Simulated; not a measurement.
Question: Neutral thorium, 90 electrons, occupied as [Rn] 6d2 7s1.75 7p0.25 (fractional occupations, a model configuration). Method: scalar-relativistic Kohn-Sham, LDA (Slater exchange, Perdew-Wang correlation), spin-polarised, spherical densities, finite nucleus; open shells are filled with parallel spins first (spin-orbit coupling, left out, can overturn this in heavy ions); Fermi nuclear charge, rms radius 5.7848 fm; computed with a radial shooting solver on a logarithmic mesh with Libxc functionals. Some entries of the table are withheld. Estimate them.

| orbital | occ. | eigenvalue (hartree) | <r> (bohr) |
|---|---|---|---|
| 1s up | 1 | -4036.121 | 0.01411 |
| 1s down | 1 | -4036.121 | 0.01411 |
| 2s up | 1 | -748.5962 | 0.05927 |
| 2s down | 1 | -748.5951 | 0.05927 |
| 2p up | 3 | -627.2082 | 0.05488 |
| 2p down | 3 | -627.2073 | 0.05488 |
| 3s up | 1 | -187.6319 | 0.1529 |
| 3s down | 1 | -187.6313 | 0.1529 |
| 3p up | 3 | -153.7210 | 0.1566 |
| 3p down | 3 | -153.7204 | 0.1566 |
| 3d up | 5 | -123.1359 | 0.1422 |
| 3d down | 5 | -123.1351 | 0.1422 |
| 4s up | 1 | -47.14757 | 0.3321 |
| 4s down | 1 | -47.14658 | 0.3321 |
| 4p up | 3 | -36.05074 | 0.3567 |
| 4p down | 3 | -36.04974 | 0.3567 |
| 4d up | 5 | -24.50198 | 0.3709 |
| 4d down | 5 | -24.50082 | 0.3709 |
| 4f up | 7 | -12.12842 | 0.3703 |
| 4f down | 7 | -12.12720 | 0.3703 |
| 5s up | 1 | -10.40945 | 0.6972 |
| 5s down | 1 | -10.40642 | 0.6972 |
| 5p up | 3 | -7.01391 | 0.7847 |
| 5p down | 3 | -7.01087 | 0.7847 |
| 5d up | 5 | -3.35452 | 0.9293 |
| 5d down | 5 | -3.35103 | 0.9289 |
| 6s up | 1 | -1.70974 | 1.535 |
| 6s down | 1 | -1.69580 | 1.529 |
| 6p up | 3 | -0.88311 | 1.881 |
| 6p down | 3 | -0.85995 | 1.868 |
| 7s up | 1 | -0.18685 | 3.976 |
| 7s down | 0.75 | -0.15740 | 4.107 |
| 6d up | 2 | -0.14053 | (1) |
| 6d down | 0 | -0.10749 | (2) |
| 7p up | 0.25 | -0.06174 | 5.666 |
| 7p down | 0 | -0.04549 | 6.112 |

Answer: 
(1) 6d up <r> (bohr): 3.094
(2) 6d down <r> (bohr): 3.169

The calculation behind this took 0.34 s of wall time on one thread (processor not recorded).
